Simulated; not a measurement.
The numbers below are computed, except where a source is named.
Fr46+, 41 electrons, occupied as [Kr] 4d5.

Level of theory: scalar-relativistic Kohn-Sham, LB94 model potential, spin-polarised, spherical densities, finite nucleus; open shells are filled with parallel spins first (spin-orbit coupling, left out, can overturn this in heavy ions); Fermi nuclear charge, rms radius 5.6951 fm (a radial shooting solver on a logarithmic mesh with Libxc functionals).

Energy parts (hartree):
part                   energy
kinetic            26500.0766
electron-nucleus  -53833.2424
Hartree             4854.9174
(The LB94 potential has no energy functional, so no total or exchange-correlation energy is given.)

Orbitals (lengths in bohr, moments of r in powers of bohr):
orbital  occ.  eigenvalue (hartree)       <r^4>      <r^2>
1s up       1             -3817.072   2.610e-07  0.0003048
1s down     1             -3817.082   2.610e-07  0.0003048
2s up       1             -766.5100  0.00003658   0.004582
2s down     1             -766.4331  0.00003656   0.004580
2p up       3             -661.1873  0.00003162   0.003987
2p down     3             -661.1327  0.00003159   0.003985
3s up       1             -249.5485    0.001243    0.02884
3s down     1             -249.4943    0.001245    0.02887
3p up       3             -219.7040    0.001403    0.03011
3p down     3             -219.6524    0.001404    0.03014
3d up       5             -192.1017    0.001053    0.02478
3d down     5             -191.9597    0.001055    0.02482
4s up       1             -112.6116     0.01935     0.1179
4s down     1             -112.2626     0.01929     0.1177
4p up       3             -101.8173     0.02352     0.1293
4p down     3             -101.4437     0.02347     0.1290
4d up       5             -90.96166     0.02450     0.1296
4d down     0             -90.61728     0.02442     0.1292

The highest occupied level is 4d up at -2475.2 eV. Summed over all electrons, <r^2> = 2.179 bohr^2, which gives a Langevin (diamagnetic) susceptibility term of -1.73 x 10^-6 cm^3/mol. For comparison, the ionisation energy in NIST's Atomic Spectra Database is 2450 eV (theoretical). In exact Kohn-Sham theory the highest level is minus the ionisation energy, but local and semilocal functionals leave it too shallow, through self-interaction and a potential that decays too fast; potentials with the right tail come closer. The spin density at the nucleus is -75.4 e/bohr^3 (1s 10.5, 2s -114.4, 3s 172.2, 4s -143.7).

Time and hardware: the run behind this needed 0.29 s (wall time) on one thread (processor not recorded).
